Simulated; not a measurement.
All-electron atom: Br+ in [Ar] 3d10 4s2 4p4.

All-electron calculation, scalar-relativistic Kohn-Sham, RPBE, spin-polarised, spherical densities, point nucleus; open shells are filled with parallel spins first. Program: a radial shooting solver on a logarithmic mesh with Libxc functionals.

Energy parts (eV):
| part | energy |
|---|---|
| total | -70919.030 |
| kinetic | 72455.077 |
| electron-nucleus | -170634.081 |
| Hartree | 29764.678 |
| exchange-correlation | -2504.704 |

Orbitals (lengths in bohr, moments of r in powers of bohr):
| orbital | occ. | eigenvalue (eV) | <r> | <1/r> |
|---|---|---|---|---|
| 1s up | 1 | -13330.58 | 0.04274 | 35.66 |
| 1s down | 1 | -13330.45 | 0.04274 | 35.66 |
| 2s up | 1 | -1744.471 | 0.1895 | 7.899 |
| 2s down | 1 | -1744.405 | 0.1895 | 7.899 |
| 2p up | 3 | -1539.625 | 0.1654 | 7.729 |
| 2p down | 3 | -1539.500 | 0.1654 | 7.728 |
| 3s up | 1 | -249.3666 | 0.5512 | 2.594 |
| 3s down | 1 | -249.2153 | 0.5512 | 2.594 |
| 3p up | 3 | -184.6909 | 0.5640 | 2.441 |
| 3p down | 3 | -184.5178 | 0.5637 | 2.441 |
| 3d up | 5 | -77.8605 | 0.5906 | 2.152 |
| 3d down | 5 | -77.6263 | 0.5887 | 2.155 |
| 4s up | 1 | -31.1322 | 1.635 | 0.8091 |
| 4s down | 1 | -29.2166 | 1.636 | 0.8125 |
| 4p up | 3 | -18.2100 | 1.949 | 0.6710 |
| 4p down | 1 | -16.3341 | 1.984 | 0.6635 |

The highest occupied level is 4p down at -16.334 eV. For comparison, the ionisation energy in NIST's Atomic Spectra Database is 21.591 eV (measured). In exact Kohn-Sham theory the highest level is minus the ionisation energy, but local and semilocal functionals leave it too shallow, through self-interaction and a potential that decays too fast; potentials with the right tail come closer.

Run time: the calculation behind this needed 0.27 s of wall time on one thread of Arm Neoverse N1. The host was shared with other jobs, which can slow a run.
